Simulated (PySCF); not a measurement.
Series SiXY, Y = hydroxy, computed as singlets and as triplets. All species are isolated molecules in the gas phase. One relaxed conformer stands for each flexible species; it need not be the lowest. Strings in code marks are SMILES.

The HOMO–LUMO gap from two functionals at the same geometries (PBE0-D3(BJ)/def2-TZVP), both in PySCF: PBE-D3(BJ)/def2-TZVP and PBE0-D3(BJ)/def2-TZVP. 

```tsv
species	PBE-D3(BJ)/def2-TZVP (eV)
X = hydroxy, multiplicity 1 (`O[Si]O` (lower singlet; H–O–Si–O torsion 0°, O–Si–O–H torsion 0°))	4.29
X = silyl, multiplicity 1 (`[SiH3][Si]O` (lower singlet; H–O–Si–Si torsion 180°))	1.86
X = ethynyl, multiplicity 1 (`C#C[Si]O` (lower singlet))	2.89
X = mercapto, multiplicity 1 (`O[Si]S` (lower singlet; H–O–Si–S torsion 0°, O–Si–S–H torsion 0°))	3.53
X = vinyl, multiplicity 1 (`C=C[Si]O` (lower singlet; C–C–Si–O torsion 180°, C–Si–O–H torsion 0°))	2.57
X = isocyano, multiplicity 1 (`[C-]#[N+][Si]O` (lower singlet))	3.39
```

Problem. What does PBE0-D3(BJ)/def2-TZVP give for each?

Solution. 
- X = hydroxy, multiplicity 1 (`O[Si]O` (lower singlet; H–O–Si–O torsion 0°, O–Si–O–H torsion 0°)): 6.22
- X = silyl, multiplicity 1 (`[SiH3][Si]O` (lower singlet; H–O–Si–Si torsion 180°)): 3.68
- X = ethynyl, multiplicity 1 (`C#C[Si]O` (lower singlet)): 4.81
- X = mercapto, multiplicity 1 (`O[Si]S` (lower singlet; H–O–Si–S torsion 0°, O–Si–S–H torsion 0°)): 5.37
- X = vinyl, multiplicity 1 (`C=C[Si]O` (lower singlet; C–C–Si–O torsion 180°, C–Si–O–H torsion 0°)): 4.51
- X = isocyano, multiplicity 1 (`[C-]#[N+][Si]O` (lower singlet)): 5.43
Over these rows, drawn at random from the members with no instability flagged (it was tested for open shells, ions and some series alone), PBE minus PBE0-D3(BJ): mean -1.91 eV, from -2.04 eV to -1.82 eV.
